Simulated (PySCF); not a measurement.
A PySCF script (with the pyscf-properties extension) for the NMR shieldings of SMILES C/C(SCC)=[CH]\[Ga]([F])[F], C5H9F2GaS, on a GFN2-xTB geometry:

```python
import basis_set_exchange as bse
import numpy as np
from pyscf import gto, dft
from pyscf.prop import nmr

atoms = """
C    -2.655687    0.122409   -0.013120
C    -1.943247    0.647127   -1.245337
S    -0.701428   -0.526339   -1.888813
C     0.694765   -0.385601   -0.825636
C     1.776353   -1.337167   -1.215526
C     0.772307    0.469583    0.191420
Ga    2.363685    0.632289    1.386134
F     2.259828    1.836564    2.666145
F     3.899466   -0.230086    1.422590
H    -3.387082    0.853172    0.325631
H    -3.173746   -0.805170   -0.244342
H    -1.956578   -0.069477    0.797981
H    -2.641670    0.764443   -2.074185
H    -1.447039    1.601081   -1.070815
H     2.624028   -1.245510   -0.535229
H     1.401573   -2.359659   -1.192724
H     2.106389   -1.129893   -2.232929
H    -0.000677    1.168553    0.472339
"""
names = dict.fromkeys(["C", "S", "Ga", "F", "H"], "pcSseg-1")
basis = {el: gto.basis.parse(bse.get_basis(n, elements=[el], fmt="nwchem")) for el, n in names.items()}
mol = gto.M(atom=atoms, basis=basis, charge=0, verbose=0)
mf = dft.RKS(mol, xc="PBE0")
mf.grids.level = 2
mf.grids.alignment = dft.numint.BLKSIZE   # the property module wants whole blocks of grid points
mf.conv_tol = 1e-9
mf.kernel()

calc = nmr.RKS(mf)   # GIAO
C = mf.mo_coeff
Co = C[:, mf.mo_occ > 0]
resp = mf.gen_response(singlet=True, hermi=2)
def vind(x):   # induced exchange potential for any number of trial vectors
    d = np.einsum("pi,xij,qj->xpq", C, 2 * x.reshape(-1, C.shape[1], Co.shape[1]), Co, optimize=True)
    return np.einsum("xpq,pi,qj->xij", resp(d - d.transpose(0, 2, 1)), C, Co, optimize=True).ravel()
mo1, _ = nmr.rhf.solve_mo1(calc, with_cphf=vind)
sigma = calc.kernel(mo1)
for i, s in enumerate(sigma):   # ppm
    w = np.linalg.eigvalsh((s + s.T) / 2)
    print("%2d %-2s iso %8.1f  s11 %8.1f  s22 %8.1f  s33 %8.1f" % (i, mol.atom_pure_symbol(i), w.mean(), *w))
```

Question: What are the results?

Answer: 
```
 0 C  iso    172.1  s11    152.1  s22    176.5  s33    187.6
 1 C  iso    153.4  s11    135.5  s22    153.0  s33    171.7
 2 S  iso    369.2  s11    194.1  s22    380.8  s33    532.8
 3 C  iso     15.2  s11   -102.2  s22      7.1  s33    140.8
 4 C  iso    155.3  s11    129.5  s22    146.7  s33    189.8
 5 C  iso     79.0  s11      4.9  s22     89.9  s33    142.2
 6 Ga iso   1583.1  s11   1343.1  s22   1594.7  s33   1811.4
 7 F  iso    320.5  s11    204.4  s22    336.5  s33    420.6
 8 F  iso    325.6  s11    213.6  s22    337.6  s33    425.6
 9 H  iso     30.5  s11     25.8  s22     27.0  s33     38.6
10 H  iso     30.6  s11     26.3  s22     28.4  s33     37.0
11 H  iso     30.1  s11     24.2  s22     31.8  s33     34.3
12 H  iso     29.0  s11     22.9  s22     27.6  s33     36.5
13 H  iso     28.7  s11     24.9  s22     27.6  s33     33.7
14 H  iso     29.2  s11     22.7  s22     30.2  s33     34.7
15 H  iso     29.3  s11     24.9  s22     28.3  s33     34.8
16 H  iso     29.2  s11     24.9  s22     28.0  s33     34.8
17 H  iso     26.4  s11     21.6  s22     25.4  s33     32.3
```

These numbers come from an equivalent density-fitted implementation of the same equations, which agrees with the script to about 0.01 ppm for H and up to a few tenths of a ppm for heavy atoms, so last digits may differ.

Relativistic effects, spin–orbit coupling among them, are left out; they matter for Ga and for the light atoms bonded to it.

Size and cost of the density-fitted run: 229 basis functions, 96 s wall time on 1 thread of an Arm Neoverse N1, shared host; peak memory 0.96 GiB.
